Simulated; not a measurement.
The numbers below are computed, except where a source is named.
Rn21+, 65 electrons, occupied as [Kr] 4d10 4f14 5s2 5p3 (the NIST ground configuration).

Code: a radial shooting solver on a logarithmic mesh with Libxc functionals. Model: non-relativistic Kohn-Sham, TPSS, spin-polarised, spherical densities, point nucleus; open shells are filled with parallel spins first (spin-orbit coupling, left out, can overturn this in heavy ions); meta-GGA in the generalised Kohn-Sham scheme; relativity is left out, which matters for an element this heavy.

Energy parts (eV):
| part | energy |
|---|---|
| total | -590640.33 |
| kinetic | 590534.09 |
| electron-nucleus | -1371326.82 |
| Hartree | 200284.49 |
| exchange-correlation | -10132.10 |

Orbitals (lengths in bohr, moments of r in powers of bohr; <r^-3> diverges for s and p1/2):
| orbital | occ. | eigenvalue (eV) | <r^4> | <r^-3> | <r> | <r^2> |
|---|---|---|---|---|---|---|
| 1s up | 1 | -87811.80 | 4.301e-07 | - | 0.01759 | 0.0004133 |
| 1s down | 1 | -87811.11 | 4.301e-07 | - | 0.01759 | 0.0004133 |
| 2s up | 1 | -15382.27 | 0.00006809 | - | 0.07380 | 0.006380 |
| 2s down | 1 | -15382.01 | 0.00006809 | - | 0.07380 | 0.006380 |
| 2p up | 3 | -14857.04 | 0.00004242 | 22770 | 0.06230 | 0.004695 |
| 2p down | 3 | -14856.49 | 0.00004242 | 22770 | 0.06230 | 0.004696 |
| 3s up | 1 | -4117.886 | 0.002237 | - | 0.1847 | 0.03884 |
| 3s down | 1 | -4117.531 | 0.002236 | - | 0.1847 | 0.03883 |
| 3p up | 3 | -3865.741 | 0.001957 | 5078 | 0.1755 | 0.03557 |
| 3p down | 3 | -3865.241 | 0.001956 | 5077 | 0.1755 | 0.03557 |
| 3d up | 5 | -3397.152 | 0.001270 | 916.5 | 0.1526 | 0.02711 |
| 3d down | 5 | -3396.630 | 0.001270 | 916.4 | 0.1526 | 0.02711 |
| 4s up | 1 | -1325.767 | 0.04483 | - | 0.3976 | 0.1777 |
| 4s down | 1 | -1324.982 | 0.04466 | - | 0.3975 | 0.1775 |
| 4p up | 3 | -1212.112 | 0.04676 | 1274 | 0.3984 | 0.1796 |
| 4p down | 3 | -1211.214 | 0.04653 | 1274 | 0.3982 | 0.1794 |
| 4d up | 5 | -1002.004 | 0.05022 | 208.9 | 0.3973 | 0.1812 |
| 4d down | 5 | -1000.967 | 0.04980 | 209.2 | 0.3969 | 0.1807 |
| 4f up | 7 | -714.5929 | 0.05517 | 51.47 | 0.3892 | 0.1770 |
| 4f down | 7 | -713.3885 | 0.05415 | 51.66 | 0.3881 | 0.1758 |
| 5s up | 1 | -589.3002 | 0.6296 | - | 0.7842 | 0.6826 |
| 5s down | 1 | -581.5962 | 0.6312 | - | 0.7835 | 0.6822 |
| 5p up | 3 | -543.4291 | 0.7182 | 354.9 | 0.8076 | 0.7262 |
| 5p down | 0 | -535.8209 | 0.7234 | 356.8 | 0.8078 | 0.7274 |

The highest occupied level is 5p up at -543.43 eV. The electron density at the nucleus is 4.582e+05 e/bohr^3. Virial ratio -V/T = 2.00018. The spin density at the nucleus is -2.296 e/bohr^3 (1s -0.816, 2s 0.446, 3s 0.841, 4s 0.632, 5s -3.399).

Run time: the run behind this took 0.29 s of wall time on one thread (processor not recorded).
